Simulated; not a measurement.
A set of 12 reactions (group exchange), with CCSD(T)/CBS values in kJ/mol:

```
                                                                 reaction      ΔE
    `[AlH2][SiH]1CSC1` + `BO[SiH3]` → `[AlH2][BH]O[SiH3]` + `C1[SiH2]CS1`    84.5
             `[BH2][InH][CH2]F` + `C[SiH3]` → `BC[SiH3]` + `F[CH2][InH2]`   -24.2
                                        `NB1C=N1` + CH₄ → `CB1C=N1` + NH₃    85.9
                     `[SiH3]CC(Cl)Cl` + SiH₄ → `[SiH3]CC([SiH3])Cl` + HCl   -50.7
                        `F[Si]1([GeH3])CS1` + CH₄ → `C[Si]1(F)CS1` + GeH₄    15.4
`[SiH3]CC(Cl)Cl` + `ClC1=CO[SiH2]1` → `[SiH3]C1=CO[SiH2]1` + `ClCC(Cl)Cl`   -34.3
   `C[CH2][In]([F])[SH]` + `C=C(C)O` → `C[CH2][In]([OH])[SH]` + `C=C(C)F`    47.4
                             `[I][GeH2][I]` + CH₄ → `[CH3][GeH2][I]` + HI    92.2
                    `CSC(F)[SiH3]` + `CB1CN1` → `[SiH3]B1CN1` + `CSC(C)F`    17.3
            `[SiH3]B(Cl)Cl` + `[Cl][GeH3]` → `[SiH3][GeH2][Cl]` + `ClBCl`   -35.1
                      `CC(=N)C[SeH]` + `COC=N` → `N=COC[SeH]` + `CC(C)=N`    17.1
        `C[Si](C)(F)[SeH]` + `CC(Cl)CF` → `C[Si](F)(Cl)[SeH]` + `CC(C)CF`  -112.8
```

Gas-phase electronic energies from the program, PBE0-D4/def2-TZVP geometries. CCSD(T)/CBS is the MP2 limit (def2-TZVPP, def2-QZVPP) plus CCSD(T) − MP2 in def2-TZVPP, frozen cores. This one scheme is used for every species. Functionals use def2-TZVPP. B3LYP here is the variant with VWN-RPA as its local correlation; programs differ in this. Elements past krypton have def2 core potentials. For Ge, I, In, Se outer-core shells are correlated without core-valence functions, which leaves a few kJ/mol of doubt a bond. Scalar relativity is left out up to krypton. Each species was taken in one conformer, which may not be the lowest. Close contacts that the SMILES don't draw, and that count in the energies: S···Al 2.51 Å in `[AlH2][SiH]1CSC1`; S···Si 2.59 Å in `C1[SiH2]CS1`.

**Question.** Give the mean, mean absolute and largest difference (level minus CCSD(T)/CBS, kJ/mol) for: PBE-D4, r2SCAN-D4, B3LYP-D4, ωB97X-V, PBE, r2SCAN, PBE0, HF/def2-TZVPP, CCSD/def2-TZVPP, CCSD(T)/def2-TZVPP, HF/def2-QZVPP, SCS-MP2/def2-QZVPP, MP2/CBS(def2), CCSD/CBS(def2). (Estimate.)

**Answer.** The calculation gave: 
```
             level  mean  mean absolute  largest
            PBE-D4   3.4            4.5      8.4
         r2SCAN-D4   1.9            3.2      6.6
          B3LYP-D4   1.4            4.1    -11.0
           ωB97X-V  -0.4            2.7     -6.5
               PBE   3.0            4.1      8.6
            r2SCAN   1.9            3.2      5.7
              PBE0   1.4            2.7      4.7
     HF/def2-TZVPP  -3.5            7.5    -37.0
   CCSD/def2-TZVPP  -2.0            2.4     -9.4
CCSD(T)/def2-TZVPP  -1.0            1.7     -7.2
     HF/def2-QZVPP  -3.7            7.8    -38.4
SCS-MP2/def2-QZVPP   0.1            2.0     -3.8
     MP2/CBS(def2)   1.7            3.2     11.0
    CCSD/CBS(def2)  -1.0            1.4     -7.8
```

The largest T1 diagnostic in the set is 0.014, for `[SiH3]C1=CO[SiH2]1` (customary mark 0.02).

CCSD(T)/CBS is a level of theory with its own doubt, and the functionals carry their triple-zeta basis error, so these figures describe this set and don't rank the functionals.

Wall times of runs on species here (2 to 14 atoms): PBE-D4/def2-TZVPP single point (45 runs), 0.25 to 9.6 s each on 2 to 4 threads, plus one NVIDIA H100 GPU for 3 of the runs; B3LYP-D4/def2-TZVPP single point (45 runs), 0.25 to 19 s each on 2 to 4 threads, plus one NVIDIA H100 GPU for 3 of the runs; wB97X-V/def2-TZVPP single point (45 runs), 0.6 to 25 s each on 2 to 4 threads, plus one NVIDIA H100 GPU for 3 of the runs; CCSD(T)/def2-QZVPP single point (8 runs), 0.95 s to 2.1 min each on 2 threads, plus one NVIDIA H100 GPU for 2 of the runs; MP2/def2-QZVPP single point (36 runs), 4 to 62 s each on 2 to 4 threads, plus one NVIDIA H100 GPU for 3 of the runs; PBE0-D4/def2-TZVP vibrational analysis (35 runs), 1.5 s to 6.2 min each on 2 to 4 threads, plus one NVIDIA H100 GPU for one of the runs. They ran on various AMD EPYC, Arm Neoverse and Intel Xeon processors (where recorded). Some hosts and some GPUs were shared, so the times are rough. The program was a development build.
